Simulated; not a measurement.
The numbers below are computed, except where a source is named.
Bh VII, 101 electrons, occupied as [Rn] 5f14 6d1 (the NIST ground configuration). Level of theory: non-relativistic Kohn-Sham, PBE, spin-polarised, spherical densities, point nucleus; open shells are filled with parallel spins first (spin-orbit coupling, left out, can overturn this in heavy ions); relativity is left out, which matters for an element this heavy (a radial shooting solver on a logarithmic mesh with Libxc functionals).

X-ray form factor f0, the Fourier transform of the density (f0(0) = 101):

sin(theta)/lambda (1/angstrom)  f0 (electrons)
0.05                                   100.260
0.1                                     98.132
0.15                                    94.860
0.2                                     90.782
0.25                                    86.254
0.3                                     81.585
0.4                                     72.658
0.5                                     64.897
0.6                                     58.364
0.8                                     48.186
1                                       40.872
1.25                                    34.455
1.5                                     29.591
2                                       21.609

The run behind this took 0.24 s of wall time on one thread (processor not recorded).
